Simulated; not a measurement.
Task: The mean radii <r> (bohr) of the occupied orbitals of an atom or ion are listed with their occupations. Method: scalar-relativistic Kohn-Sham, PBE, spin-polarised, spherical densities, finite nucleus; Fermi nuclear charge, rms radius of each element as measured or else 0.836 A^(1/3) + 0.57 fm; computed with a radial shooting solver on a logarithmic mesh with Libxc functionals.

| orbital | occ. | <r> |
|---|---|---|
| 1s | 2 | 0.01409 |
| 2s | 2 | 0.05844 |
| 2p | 6 | 0.05387 |

Name the element and its charge. Open shells, if any, are filled with parallel spins first.

Result: Z = 90, thorium, charge +80: Th80+ in [Ne]. The 1s radius gives Z: for a bare nucleus <r> = (2 gamma + 1)/(2Z) with gamma = sqrt(1 - (Z/c)^2), 0.01393 bohr for Z = 90, and screening makes it slightly larger (0.01409 here). The occupations add up to 10, and the charge is Z minus that.

The calculation behind this took 0.08 s on one thread (processor not recorded).
